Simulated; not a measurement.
Spin polarisation of the 5f8 shell in Bk3+. Start: [Rn] 5f(up 4, down 4); electrons of 5f are moved from spin down to spin up, other shells keep equal spins. Calculated with a radial shooting solver on a logarithmic mesh with Libxc functionals: scalar-relativistic Kohn-Sham, PBE, spin-polarised, spherical densities, finite nucleus; Fermi nuclear charge, rms radius of each element as measured or else 0.836 A^(1/3) + 0.57 fm.

moment (Bohr magnetons),E - E(0) (eV),e(5f up) (eV),e(5f down) (eV),6p down minus up (eV)
0,0.000,-31.816,-31.816,0.000
1,-0.149,-32.103,-31.509,0.397
2,-0.595,-32.371,-31.182,0.795
3,-1.339,-32.620,-30.834,1.194
4,-2.381,-32.850,-30.466,1.596
5,-3.724,-33.060,-30.076,2.001
6,-5.366,-33.250,-29.663,2.411

At moment 6 the spin-polarisation energy is -5.366 eV and the 5f exchange splitting 3.588 eV, that is 0.598 eV per Bohr magneton; E = -I m^2/4 would give I = 0.596 eV.

Time and hardware: 7 timed runs behind this took 0.32 to 0.33 s of wall time each (median 0.32 s), on one thread (processor not recorded).
